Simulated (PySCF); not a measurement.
C4H6BFO, SMILES CB1CO/C1=C\F. Heavy atoms are numbered as in [CH3:1][B:2]1[CH2:3][O:4]/[C:5]1=[CH:6]\[F:7]. Hydrogens are named by the atom that carries them.

Coordinates come from a B3LYP-D3(BJ)/def2-SVP optimisation. The structure was generated by enumeration; whether it is a known compound was not checked.

These are PySCF with PBE/def2-TZVP values and carry that method's errors.

ESP charges are fitted to the potential on shells at 1.4 to 2.0 van der Waals radii. Atomic charges (e), one atom of each kind:

| atom | ESP fit | IAO | Löwdin | Mulliken | meta-Löwdin |
|---|---|---|---|---|---|
| C1 (CH3) | -0.96 | -0.58 | -0.26 | -0.39 | -0.46 |
| B2 | 0.42 | 0.24 | -0.43 | -0.01 | 0.15 |
| C3 (CH2) | -0.22 | -0.21 | -0.19 | -0.13 | -0.12 |
| O4 | -0.22 | -0.34 | 0.26 | -0.22 | -0.33 |
| C5 | 0.07 | 0.02 | -0.22 | 0.16 | 0.05 |
| C6 (CH) | -0.14 | 0.11 | -0.26 | -0.03 | 0.12 |
| F7 | -0.06 | -0.23 | 0.21 | -0.14 | -0.22 |
| H on C1 | 0.25 | 0.18 | 0.16 | 0.15 | 0.15 |
| H on C3 | 0.12 | 0.16 | 0.14 | 0.11 | 0.13 |
| H on C6 | 0.16 | 0.16 | 0.14 | 0.12 | 0.13 |

Give the Mayer and Wiberg (Löwdin basis) orders of the bonds. (Estimate from the structure and the level; the computed values follow.)


```json
[
 {"bond": "C1–B2", "Mayer": "1.09", "Wiberg": "1.37"},
 {"bond": "B2–C3", "Mayer": "1.02", "Wiberg": "1.14"},
 {"bond": "C3–O4", "Mayer": "0.96", "Wiberg": "1.28"},
 {"bond": "B2–C5", "Mayer": "1.07", "Wiberg": "1.14"},
 {"bond": "O4–C5", "Mayer": "1.08", "Wiberg": "1.49"},
 {"bond": "C5–C6", "Mayer": "1.58", "Wiberg": "1.85"},
 {"bond": "C6–F7", "Mayer": "1.15", "Wiberg": "1.80"}
]
```
